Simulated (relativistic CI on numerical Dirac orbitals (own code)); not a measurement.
**Xe10+: computed level list**

Calculated at this level of theory: Dirac-Coulomb-Breit CI, separate exchange-only KLI orbitals for each configuration, model QED (radiative potential, 1s self-energy scaled to tabulated hydrogen-like ionisation energies), valence Slater integrals scaled by 0.9, P86 correlation estimate, and configurations built on the next ion tied to the tabulated ionisation energy (semi-empirical) (own radial code, finite nucleus).

Configuration list (outside the closed core [Ar] 3d10): 4s²4p⁶4d⁸, 4s²4p⁶4d⁷5s, 4s²4p⁶4d⁷5p, 4s²4p⁶4d⁷5d, 4s²4p⁶4d⁷6s, 4s²4p⁶4d⁷4f, 4s²4p⁶4d⁷5f, 4s²4p⁵4d⁹, 4s²4p⁴4d¹⁰, 4s²4p⁶4d⁶4f², 4s4p⁶4d⁹, 4s²4p⁶4d⁶5s², 4s²4p⁵4d⁸4f, 4s²4p⁶4d⁶5s5p, 4s²4p⁶4d⁶4f5s, 4p⁶4d¹⁰, 4s²4p⁶4d⁶5p², 4s4p⁶4d⁸4f, 4s²4p⁶4d⁷6p, 4s²4p⁵4d⁸5s, 4s²4p⁶4d⁷6d, 4s²4p⁶4d⁷5g, 4s²4p⁵4d⁷5s², 4s4p⁵4d¹⁰. Levels of other configurations are missing.

The lowest level is 4s²4p⁶4d⁸ ³F4, with 95 % of that term; Hund's rules for 4s²4p⁶4d⁸ give ³F with J = 4, in agreement.

| No. | Configuration | Term | J | E (eV) | % | Next component (%) | Landé g |
| --- | --- | --- | --- | --- | --- | --- | --- |
| 1 | 4s²4p⁶4d⁸ | ³F | 4 | 0.0000 | 95 | 3 ¹G | 1.242 |
| 2 | 4s²4p⁶4d⁸ | ¹D | 2 | 1.5951 | 45 | 33 ³F | 0.991 |
| 3 | 4s²4p⁶4d⁸ | ³F | 3 | 1.8699 | 98 | 1 4s²4p⁶4d⁶4f² ³F | 1.082 |
| 4 | 4s²4p⁶4d⁸ | ³P | 2 | 3.3175 | 53 | 44 ³F | 1.118 |
| 5 | 4s²4p⁶4d⁸ | ³P | 0 | 3.9838 | 86 | 11 ¹S |  |
| 6 | 4s²4p⁶4d⁸ | ³P | 1 | 4.3264 | 98 | 1 4s²4p⁶4d⁶4f² ³P | 1.500 |
| 7 | 4s²4p⁶4d⁸ | ¹G | 4 | 5.0353 | 95 | 3 ³F | 1.006 |
| 8 | 4s²4p⁶4d⁸ | ¹D | 2 | 5.2591 | 52 | 25 ³P | 1.055 |
| 9 | 4s²4p⁶4d⁸ | ¹S | 0 | 10.5660 | 86 | 12 ³P |  |
| 10 | 4d⁷(4F)5s | ⁵F | 5 | 70.4457 | 90 | 9 ³G | 1.380 |
| 11 | 4d⁷(4F)5s | ⁵F | 4 | 71.4028 | 65 | 24 ³F | 1.292 |
| 12 | 4d⁷(4F)5s | ⁵F | 3 | 72.4371 | 88 | 6 ³D | 1.245 |
| 13 | 4d⁷(4F)5s | ³F | 4 | 72.7690 | 60 | 31 ⁵F | 1.257 |
| 14 | 4d⁷(4F)5s | ⁵F | 2 | 72.8344 | 79 | 14 ³D | 1.045 |
| 15 | 4d⁷(4F)5s | ⁵F | 1 | 73.0521 | 72 | 19 ³D | 0.208 |
| 16 | 4d⁷(4P)5s | ⁵P | 2 | 73.5708 | 45 | 35 ³P | 1.528 |
| 17 | 4d⁷(4F)5s | ³F | 3 | 73.7595 | 47 | 36 ⁵P | 1.322 |
| 18 | 4d⁷(4P)5s | ⁵P | 3 | 74.3314 | 56 | 37 ³F | 1.414 |
| 19 | 4d⁷(4P)5s | ⁵P | 1 | 74.4264 | 42 | 37 ³P | 1.711 |
| 20 | 4d⁷(4F)5s | ³F | 2 | 74.6971 | 66 | 17 ⁵P | 0.928 |
| 21 | 4d⁷(2G)5s | ³G | 5 | 74.7609 | 68 | 18 ³H | 1.177 |
| 22 | 4d⁷(2G)5s | ³G | 4 | 75.0898 | 43 | 28 ³H | 1.002 |
| 23 | 4d⁷(4P)5s | ⁵P | 1 | 75.5316 | 37 | 31 ¹P | 1.611 |
| 24 | 4d⁷(4P)5s | ³P | 2 | 75.5544 | 67 | 11 ³D | 1.433 |
| 25 | 4d⁷(2H)5s | ³H | 6 | 76.0219 | 100 |  | 1.166 |
| 26 | 4d⁷(2P)5s | ³P | 0 | 76.1015 | 100 |  |  |
| 27 | 4d⁷(2G)5s | ³G | 3 | 76.1815 | 89 | 6 ³F | 0.786 |
| 28 | 4d⁷(2H)5s | ³H | 5 | 76.4477 | 58 | 38 ¹H | 1.027 |
| 29 | 4d⁷(2G)5s | ¹G | 4 | 76.5063 | 45 | 37 ³G | 1.031 |
| 30 | 4d⁷(4P)5s | ³P | 2 | 76.9090 | 50 | 20 ⁵P | 1.395 |
| 31 | 4d⁷(2D)5s | ³D | 3 | 76.9843 | 78 | 10 ³F | 1.318 |
| 32 | 4d⁷(4P)5s | ³P | 1 | 77.1860 | 61 | 23 ³D | 1.247 |
| 33 | 4d⁷(2D)5s | ¹D | 2 | 77.5060 | 36 | 33 ³D | 1.133 |
| 34 | 4d⁷(2P)5s | ³P | 1 | 78.0136 | 52 | 21 ¹P | 1.336 |
| 35 | 4d⁷(2H)5s | ³H | 4 | 78.0186 | 63 | 26 ¹G | 0.884 |
| 36 | 4d⁷(2H)5s | ¹H | 5 | 78.2073 | 56 | 24 ³H | 1.047 |
| 37 | 4d⁷(4P)5s | ³P | 0 | 78.3557 | 100 |  |  |
| 38 | 4d⁷(2F)5s | ³F | 2 | 78.6117 | 91 | 5 ³D | 0.706 |
| 39 | 4d⁷(2F)5s | ³F | 3 | 78.7818 | 76 | 14 ¹F | 1.089 |
| 40 | 4d⁷(2F)5s | ³F | 4 | 79.6301 | 90 | 6 ¹G | 1.229 |
| 41 | 4d⁷(2D)5s | ¹D | 2 | 79.6479 | 37 | 26 ³D | 1.173 |
| 42 | 4d⁷(2D)5s | ³D | 1 | 79.6985 | 42 | 35 ¹P | 0.864 |
| 43 | 4d⁷(2F)5s | ¹F | 3 | 80.2455 | 78 | 16 ³F | 1.006 |
| 44 | 4d⁷(2D)5s | ³D | 1 | 82.9791 | 96 | 2 ³P | 0.515 |
| 45 | 4d⁷(2D)5s | ³D | 2 | 83.1665 | 83 | 12 ¹D | 1.143 |
| 46 | 4d⁷(2D)5s | ³D | 3 | 83.7307 | 90 | 4 ¹F | 1.314 |
| 47 | 4d⁷(2D)5s | ¹D | 2 | 84.4125 | 84 | 10 ³D | 1.009 |
| 48 | 4s²4p⁵4d⁹‡ | ³D° | 3 | 84.6828 | 45 | 44 4s²4p⁶4d⁷4f ³D° | 1.313 |
| 49 | 4s²4p⁵4d⁹‡ | ¹D° | 2 | 85.0227 | 42 | 28 4s²4p⁶4d⁷4f ¹D° | 1.081 |
| 50 | 4d⁷(4F)4f | ⁵G° | 6 | 85.5343 | 92 | 4 ³H° | 1.321 |
| 51 | 4d⁷(4F)4f | ⁵G° | 5 | 85.6905 | 79 | 10 ⁵F° | 1.266 |
| 52 | 4s²4p⁵4d⁹‡ | ³F° | 4 | 85.9106 | 35 | 28 4s²4p⁶4d⁷4f ⁵G° | 1.223 |
| 53 | 4d⁷(4F)4f | ⁵G° | 4 | 86.2158 | 47 | 31 4s²4p⁵4d⁹ ³F° | 1.189 |
| 54 | 4d⁷(2G)4f | ³D° | 2 | 86.4324 | 39 | 34 4s²4p⁵4d⁹ ³D° | 1.107 |
| 55 | 4d⁷(4F)4f | ⁵G° | 3 | 86.6077 | 76 | 11 ⁵F° | 0.965 |
| 56 | 4d⁷(4F)4f | ⁵G° | 2 | 86.9860 | 80 | 13 ³F° | 0.430 |
| 57 | 4d⁷(4F)5p | ⁵D° | 4 | 87.1617 | 46 | 24 ⁵F° | 1.376 |
| 58 | 4d⁷(2G)4f | ³D° | 1 | 87.2762 | 47 | 30 4s²4p⁵4d⁹ ³D° | 0.530 |
| 59 | 4d⁷(4F)4f | ⁵S° | 2 | 87.2966 | 62 | 19 ⁵P° | 1.871 |
| 60 | 4d⁷(4F)5p | ⁵F° | 5 | 87.5300 | 35 | 30 ³G° | 1.282 |
| 61 | 4d⁷(4F)4f | ⁵H° | 7 | 87.7950 | 79 | 13 ⁵I° | 1.258 |
| 62 | 4d⁷(4F)4f | ⁵F° | 5 | 87.8761 | 78 | 7 ⁵G° | 1.364 |
| 63 | 4d⁷(4F)4f | ⁵F° | 4 | 87.9700 | 64 | 12 ⁵D° | 1.317 |
| 64 | 4d⁷(4F)4f | ⁵I° | 8 | 88.0918 | 86 | 13 ³K° | 1.231 |
| 65 | 4d⁷(4F)4f | ⁵F° | 3 | 88.1311 | 55 | 13 ⁵D° | 1.218 |
| 66 | 4d⁷(4F)4f | ⁵F° | 2 | 88.4878 | 69 | 8 ³F° | 1.036 |
| 67 | 4s²4p⁵4d⁹‡ | ³P° | 1 | 88.5114 | 27 | 20 4s²4p⁶4d⁷4f ³P° | 1.115 |
| 68 | 4d⁷(4F)4f | ⁵H° | 6 | 88.5350 | 68 | 13 ⁵I° | 1.176 |
| 69 | 4d⁷(2H)4f | ³F° | 3 | 88.6534 | 42 | 12 ⁵D° | 1.221 |
| 70 | 4d⁷(2D)4f | ³G° | 4 | 88.7948 | 45 | 16 ¹G° | 1.033 |

Energies count from the lowest computed level; ° marks odd parity. Percentages are summed over parent terms; the parents shown are those of the largest component, closed shells are left out there. ‡ marks configurations that were not tied to measured data.

The mean weight of the leading LS term, summed over parents, in these 70 levels is 66 %, and that of the leading jj configuration (from the same eigenvectors) 63 %.

Configurations that consist of the next ion and one excited electron were tied to the tabulated ionisation energy; Rydberg ones are usually within 1,000 to 3,000 cm⁻¹ and the lowest ones within about 6,000 (9,000 in d shells), while levels on excited terms of the next ion carry the error of that term, and the other configurations can be misplaced by 10,000 cm⁻¹ or more. Rates follow the energies as ν³ (E1, M1) or ν⁵ (E2), so rates, branching and lifetimes can be off by large factors. Levels and lines within the n = 5 or 6 shells can be off by up to 10 % or somewhat more, and those that change n by about 2 %, since core polarisation is missing.

LS names give the leading component of a level, which can be under half, so a name can repeat, a term be missing and a line seem to break the LS rules.

Timing: the run behind this needed 15 s of wall time on one thread (processor not recorded).
